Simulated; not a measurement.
The multiplicity was assumed; other spin states weren't computed. The geometry has Oh symmetry (within 0.05 Å) and had no frequency check at the DFT level, so a distortion to lower symmetry isn't ruled out.

Species: (CF3SiO1.5)8 cube (charge 0, multiplicity 1).

Method: PBE-D3(BJ)/def2-SVP. No frequencies were computed at this level.

Input:
```yaml
crystal:
  periodic: [false, false, false]
  atoms:
    - { symbol: Si, position_ang: [2.18362, 0.001371, 1.543509] }
    - { symbol: Si, position_ang: [0.001352, 2.18313, 1.544029] }
    - { symbol: Si, position_ang: [-2.182996, -0.000599, 1.544168] }
    - { symbol: Si, position_ang: [-0.001063, -2.183775, 1.543153] }
    - { symbol: Si, position_ang: [2.183379, 0.001499, -1.54376] }
    - { symbol: Si, position_ang: [0.000647, 2.182897, -1.544406] }
    - { symbol: Si, position_ang: [-2.183585, -0.001014, -1.543669] }
    - { symbol: Si, position_ang: [-0.001184, -2.183664, -1.543429] }
    - { symbol: O, position_ang: [1.328815, 1.328532, 1.877995] }
    - { symbol: O, position_ang: [1.324439, -1.324279, 1.871896] }
    - { symbol: O, position_ang: [2.65347, 0.0039, -0.00023] }
    - { symbol: O, position_ang: [-1.324148, 1.324717, 1.875419] }
    - { symbol: O, position_ang: [0.001848, 2.65112, -0.000236] }
    - { symbol: O, position_ang: [-1.327824, -1.32797, 1.876622] }
    - { symbol: O, position_ang: [-2.652443, -0.000483, 0.000351] }
    - { symbol: O, position_ang: [-0.002402, -2.655121, -0.000069] }
    - { symbol: O, position_ang: [1.327896, 1.328118, -1.878772] }
    - { symbol: O, position_ang: [1.324242, -1.324315, -1.87233] }
    - { symbol: O, position_ang: [-1.324833, 1.324189, -1.875305] }
    - { symbol: O, position_ang: [-1.328563, -1.32855, -1.875987] }
    - { symbol: C, position_ang: [3.759942, -0.004909, 2.659617] }
    - { symbol: F, position_ang: [4.517499, 1.085305, 2.484012] }
    - { symbol: F, position_ang: [4.553437, -1.056481, 2.418501] }
    - { symbol: F, position_ang: [3.463077, -0.049859, 3.964692] }
    - { symbol: C, position_ang: [-0.001103, 3.761159, 2.657741] }
    - { symbol: F, position_ang: [1.059096, 4.548051, 2.433557] }
    - { symbol: F, position_ang: [0.019332, 3.466519, 3.963971] }
    - { symbol: F, position_ang: [-1.083728, 4.524726, 2.461801] }
    - { symbol: C, position_ang: [-3.760946, 0.002818, 2.657931] }
    - { symbol: F, position_ang: [-3.466938, 0.035317, 3.964159] }
    - { symbol: F, position_ang: [-4.522387, -1.083047, 2.471059] }
    - { symbol: F, position_ang: [-4.549891, 1.059662, 2.424001] }
    - { symbol: C, position_ang: [0.004038, -3.75864, 2.661219] }
    - { symbol: F, position_ang: [-0.018837, -3.459672, 3.966441] }
    - { symbol: F, position_ang: [1.089443, -4.519413, 2.469111] }
    - { symbol: F, position_ang: [-1.053269, -4.549764, 2.438457] }
    - { symbol: C, position_ang: [3.760437, -0.003537, -2.658756] }
    - { symbol: F, position_ang: [3.465068, 0.027049, -3.964716] }
    - { symbol: F, position_ang: [4.517117, -1.0924, -2.470149] }
    - { symbol: F, position_ang: [4.554401, 1.05018, -2.42839] }
    - { symbol: C, position_ang: [-0.004224, 3.761035, -2.657951] }
    - { symbol: F, position_ang: [-0.027825, 3.46659, -3.964212] }
    - { symbol: F, position_ang: [1.07659, 4.5279, -2.46527] }
    - { symbol: F, position_ang: [-1.066197, 4.544544, -2.430302] }
    - { symbol: C, position_ang: [-3.760787, 0.001064, -2.658544] }
    - { symbol: F, position_ang: [-4.514418, 1.093257, -2.477866] }
    - { symbol: F, position_ang: [-4.557659, -1.048698, -2.420994] }
    - { symbol: F, position_ang: [-3.465228, -0.039557, -3.964124] }
    - { symbol: C, position_ang: [0.002539, -3.758941, -2.660999] }
    - { symbol: F, position_ang: [1.063745, -4.544246, -2.436099] }
    - { symbol: F, position_ang: [0.02608, -3.460387, -3.96637] }
    - { symbol: F, position_ang: [-1.079069, -4.525326, -2.470474] }
basis:
  gaussian: { orbitals: def2-svp }
hamiltonian:
  xc: pbe
  dispersion: d3bj
relax:
  max_steps: 150
  f_tol: 0.02
scf:
  lower_state_search: "off"
```

Output:

```
Functional definition: PBE
these checks for a lower state are left out or cut short: stability, starts, cluster_reference, orbital_swaps, neighbouring_geometries, increment
8100 factors; their error is unknown
mean field evaluation 1: about -160834.4166 eV, gradient 2.0e2 eV
mean field evaluation 2: about -160691.6467 eV, gradient 3.4e2 eV
mean field evaluation 4: about -160895.7963 eV, gradient 1.1e1 eV
mean field evaluation 8: about -160896.0500 eV, gradient 8.2e-1 eV
mean field evaluation 16: about -160895.4245 eV, gradient 9.8e-4 eV
mean field -160895.42446540 eV, -5912.7977902677 hartree, gradient 6.2e-6 eV, S^2 0.000000; 0 other end points of the search recorded, 0 dependent functions left out
reference -160895.42451441 eV, -5912.7977920689 hartree; 236, 236 occupied and 524, 524 virtual orbitals, 8100 factors
relax step   1: F+E_penalty+E_count = -160897.84989019 eV  Δ(F+E_penalty+E_count) = +0.000e0 eV  max|allowed force component| = 1.808e0 eV/Å  Δτ_max = 0.0000 Å  (20 SCF iters, accepted)
these checks for a lower state are left out or cut short: stability, starts, cluster_reference, orbital_swaps, neighbouring_geometries, increment
8100 factors; their error is unknown
mean field evaluation 32: about -160896.3917 eV, gradient 2.8e-6 eV
mean field -160896.39170183 eV, -5912.8333355511 hartree, gradient 2.8e-6 eV, S^2 0.000000; 0 other end points of the search recorded, 0 dependent functions left out
reference -160896.39175084 eV, -5912.8333373521 hartree; 236, 236 occupied and 524, 524 virtual orbitals, 8100 factors
relax step   2: F+E_penalty+E_count = -160898.78290043 eV  Δ(F+E_penalty+E_count) = -9.330e-1 eV  max|allowed force component| = 8.865e-1 eV/Å  Δτ_max = 0.0357 Å  (22 SCF iters, accepted)
these checks for a lower state are left out or cut short: stability, starts, cluster_reference, orbital_swaps, neighbouring_geometries, increment
8100 factors; their error is unknown
mean field -160896.67385665 eV, -5912.8437045493 hartree, gradient 1.0e-6 eV, S^2 0.000000; 0 other end points of the search recorded, 0 dependent functions left out
reference -160896.67390653 eV, -5912.8437063825 hartree; 236, 236 occupied and 524, 524 virtual orbitals, 8100 factors
relax step   3: F+E_penalty+E_count = -160899.00296754 eV  Δ(F+E_penalty+E_count) = -2.201e-1 eV  max|allowed force component| = 2.519e-1 eV/Å  Δτ_max = 0.0530 Å  (23 SCF iters, accepted)
these checks for a lower state are left out or cut short: stability, starts, cluster_reference, orbital_swaps, neighbouring_geometries, increment
8100 factors; their error is unknown
mean field -160896.68279063 eV, -5912.8440328672 hartree, gradient 2.9e-6 eV, S^2 0.000000; 0 other end points of the search recorded, 0 dependent functions left out
reference -160896.68284020 eV, -5912.8440346885 hartree; 236, 236 occupied and 524, 524 virtual orbitals, 8100 factors
relax step   4: F+E_penalty+E_count = -160899.02571434 eV  Δ(F+E_penalty+E_count) = -2.275e-2 eV  max|allowed force component| = 2.464e-2 eV/Å  Δτ_max = 0.0202 Å  (23 SCF iters, accepted)
these checks for a lower state are left out or cut short: stability, starts, cluster_reference, orbital_swaps, neighbouring_geometries, increment
8100 factors; their error is unknown
mean field -160896.68288286 eV, -5912.8440362564 hartree, gradient 2.6e-6 eV, S^2 0.000000; 0 other end points of the search recorded, 0 dependent functions left out
reference -160896.68293242 eV, -5912.8440380777 hartree; 236, 236 occupied and 524, 524 virtual orbitals, 8100 factors
relax step   5: F+E_penalty+E_count = -160899.02639277 eV  Δ(F+E_penalty+E_count) = -6.784e-4 eV  max|allowed force component| = 7.228e-3 eV/Å  Δτ_max = 0.0150 Å  (22 SCF iters, accepted)
Total energy: -160899.02644234 eV, -5912.9301604786 hartree
Atom 0 at     2.244229     0.000989     1.586611 Å, force     0.007107     0.000357     0.004930 eV/Å
Atom 1 at     0.000758     2.243835     1.587127 Å, force     0.000162     0.007010     0.005088 eV/Å
Atom 2 at    -2.244005    -0.000260     1.586877 Å, force    -0.007102    -0.000279     0.005093 eV/Å
Atom 3 at    -0.000764    -2.244362     1.586367 Å, force    -0.000394    -0.007228     0.004925 eV/Å
Atom 4 at     2.244126     0.001137    -1.586719 Å, force     0.007114     0.000261    -0.004973 eV/Å
Atom 5 at     0.000742     2.243737    -1.587260 Å, force     0.000231     0.007069    -0.005120 eV/Å
Atom 6 at    -2.244105    -0.000608    -1.586792 Å, force    -0.007113    -0.000152    -0.004985 eV/Å
Atom 7 at    -0.000966    -2.244464    -1.586243 Å, force    -0.000235    -0.007175    -0.004877 eV/Å
Atom 8 at     1.358409     1.358315     1.921597 Å, force    -0.002133    -0.002132    -0.002852 eV/Å
Atom 9 at     1.355926    -1.355880     1.916009 Å, force    -0.001522     0.001595    -0.002307 eV/Å
Atom 10 at     2.714835     0.003752    -0.000068 Å, force    -0.003761    -0.000199    -0.000002 eV/Å
Atom 11 at    -1.355813     1.356008     1.919284 Å, force     0.001569    -0.001505    -0.002429 eV/Å
Atom 12 at     0.001499     2.712527    -0.000081 Å, force    -0.000099    -0.003709     0.000013 eV/Å
Atom 13 at    -1.358327    -1.358238     1.919498 Å, force     0.002186     0.002138    -0.002817 eV/Å
Atom 14 at    -2.714082     0.000170     0.000056 Å, force     0.003728     0.000080     0.000020 eV/Å
Atom 15 at    -0.002213    -2.716399     0.000077 Å, force     0.000178     0.003782    -0.000036 eV/Å
Atom 16 at     1.358808     1.358815    -1.921611 Å, force    -0.001921    -0.001960     0.002760 eV/Å
Atom 17 at     1.355308    -1.355407    -1.916138 Å, force    -0.001713     0.001753     0.002366 eV/Å
Atom 18 at    -1.355414     1.355277    -1.919431 Å, force     0.001726    -0.001704     0.002509 eV/Å
Atom 19 at    -1.358934    -1.358939    -1.919245 Å, force     0.001986     0.001955     0.002758 eV/Å
Atom 20 at     3.808432    -0.003084     2.693388 Å, force    -0.002408    -0.000065    -0.001643 eV/Å
Atom 21 at     4.559279     1.101877     2.472585 Å, force    -0.000158    -0.001943    -0.000686 eV/Å
Atom 22 at     4.576341    -1.089081     2.439299 Å, force    -0.001367     0.000771     0.001463 eV/Å
Atom 23 at     3.471721    -0.025661     4.004759 Å, force     0.000615     0.001535    -0.001512 eV/Å
Atom 24 at    -0.001536     3.809353     2.692033 Å, force    -0.000040    -0.002392    -0.001657 eV/Å
Atom 25 at     1.088249     4.574780     2.447039 Å, force    -0.000993    -0.001106     0.000928 eV/Å
Atom 26 at     0.008142     3.474319     4.003977 Å, force    -0.000676     0.000606    -0.001559 eV/Å
Atom 27 at    -1.102960     4.562110     2.459997 Å, force     0.001816    -0.000361    -0.000054 eV/Å
Atom 28 at    -3.808706     0.001618     2.692951 Å, force     0.002402     0.000019    -0.001768 eV/Å
Atom 29 at    -3.472734     0.017111     4.004600 Å, force    -0.000541    -0.001190    -0.001530 eV/Å
Atom 30 at    -4.561554    -1.100818     2.466289 Å, force     0.000274     0.001801    -0.000309 eV/Å
Atom 31 at    -4.574382     1.090309     2.443725 Å, force     0.001220    -0.000924     0.001299 eV/Å
Atom 32 at     0.002367    -3.807557     2.694560 Å, force     0.000036     0.002416    -0.001704 eV/Å
Atom 33 at    -0.008475    -3.469514     4.005748 Å, force     0.000739    -0.000721    -0.001479 eV/Å
Atom 34 at     1.104799    -4.559571     2.464926 Å, force    -0.001922     0.000237    -0.000122 eV/Å
Atom 35 at    -1.086380    -4.574776     2.450687 Å, force     0.000866     0.001331     0.000916 eV/Å
Atom 36 at     3.808353    -0.003091    -2.693458 Å, force    -0.002402    -0.000003     0.001739 eV/Å
Atom 37 at     3.471770     0.010787    -4.004976 Å, force     0.000585    -0.001110     0.001510 eV/Å
Atom 38 at     4.558051    -1.107348    -2.465014 Å, force    -0.000152     0.001948     0.000279 eV/Å
Atom 39 at     4.577359     1.083770    -2.446748 Å, force    -0.001385    -0.000781    -0.001199 eV/Å
Atom 40 at    -0.002446     3.809195    -2.692250 Å, force    -0.000007    -0.002386     0.001693 eV/Å
Atom 41 at    -0.014166     3.474059    -4.004152 Å, force     0.000822     0.000631     0.001536 eV/Å
Atom 42 at     1.097630     4.564588    -2.462607 Å, force    -0.001702    -0.000466     0.000142 eV/Å
Atom 43 at    -1.093568     4.572041    -2.444969 Å, force     0.001100    -0.001053    -0.001029 eV/Å
Atom 44 at    -3.808795     0.001298    -2.692884 Å, force     0.002412     0.000036     0.001658 eV/Å
Atom 45 at    -4.556873     1.107530    -2.468791 Å, force     0.000053    -0.002066     0.000528 eV/Å
Atom 46 at    -4.579192    -1.083463    -2.441249 Å, force     0.001459     0.000662    -0.001381 eV/Å
Atom 47 at    -3.472804    -0.018602    -4.004473 Å, force    -0.000574     0.001356     0.001507 eV/Å
Atom 48 at     0.002333    -3.807733    -2.694328 Å, force     0.000012     0.002418     0.001679 eV/Å
Atom 49 at     1.093238    -4.571311    -2.448444 Å, force    -0.001046     0.001133    -0.000957 eV/Å
Atom 50 at     0.014445    -3.469751    -4.005522 Å, force    -0.000772    -0.000706     0.001497 eV/Å
Atom 51 at    -1.097951    -4.563388    -2.466612 Å, force     0.001743     0.000417     0.000153 eV/Å
Dipole moment:     0.000024     0.000006    -0.000012 e Å
Checks for a lower state left out: stability, starts, cluster_reference, orbital_swaps, neighbouring_geometries, increment
```

Cost: roughly 25 core-minutes.
